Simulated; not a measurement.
Values are calculated unless marked as measured or tabulated.
Tc+, configuration [Kr] 4d5 5s1 (the NIST ground configuration).

Level of theory: Dirac Kohn-Sham, OLYP, spin-unpolarised, spherical densities, finite nucleus; open shells fill j = l - 1/2 first; Fermi nuclear charge, rms radius 4.4112 fm (a radial shooting solver on a logarithmic mesh with Libxc functionals).

Energy parts (eV):
part                       energy
total                 -116673.321
kinetic                121193.528
electron-nucleus      -281626.273
Hartree                 47300.558
exchange-correlation    -3541.133

Orbitals (lengths in bohr, moments of r in powers of bohr; <r^-3> diverges for s and p1/2; r(90%) holds 90 % of the orbital's charge):
| orbital | occ. | eigenvalue (eV) | <r^-3> | r(90%) | <r^2> |
|---|---|---|---|---|---|
| 1s1/2 | 2 | -20862.77 | - | 0.0614 | 0.001587 |
| 2s1/2 | 2 | -2985.087 | - | 0.231 | 0.02631 |
| 2p1/2 | 2 | -2753.633 | - | 0.208 | 0.01983 |
| 2p3/2 | 4 | -2635.410 | 2593 | 0.214 | 0.02118 |
| 3s1/2 | 2 | -526.5348 | - | 0.613 | 0.1972 |
| 3p1/2 | 2 | -437.5527 | - | 0.618 | 0.1945 |
| 3p3/2 | 4 | -417.7420 | 440.6 | 0.633 | 0.2044 |
| 3d3/2 | 4 | -260.4771 | 65.23 | 0.632 | 0.1884 |
| 3d5/2 | 6 | -256.6578 | 62.03 | 0.637 | 0.1916 |
| 4s1/2 | 2 | -80.8354 | - | 1.54 | 1.268 |
| 4p1/2 | 2 | -54.8691 | - | 1.70 | 1.518 |
| 4p3/2 | 4 | -51.9323 | 65.40 | 1.75 | 1.598 |
| 4d3/2 | 4 | -14.1274 | 5.278 | 2.62 | 3.273 |
| 4d5/2 | 1 | -13.8278 | 4.974 | 2.65 | 3.348 |
| 5s1/2 | 1 | -10.9582 | - | 4.58 | 10.85 |
| 5p1/2 | 0 | -6.7668 | - | 5.98 | 18.09 |
| 5p3/2 | 0 | -6.5676 | 4.421 | 6.12 | 19.03 |

The highest occupied level is 5s1/2 at -10.958 eV. For comparison, the ionisation energy in NIST's Atomic Spectra Database is 15.260 eV (semi-empirical). In exact Kohn-Sham theory the highest level is minus the ionisation energy, but local and semilocal functionals leave it too shallow, through self-interaction and a potential that decays too fast; potentials with the right tail come closer. The density falls to 0.001 e/bohr^3 at r = 4.22 bohr.

Beside tabulated values, note that spin-unpolarised runs miss the spin-polarisation part of the exchange energy of open shells.

Timing: the calculation behind this needed 0.16 s of wall time on one thread (processor not recorded).
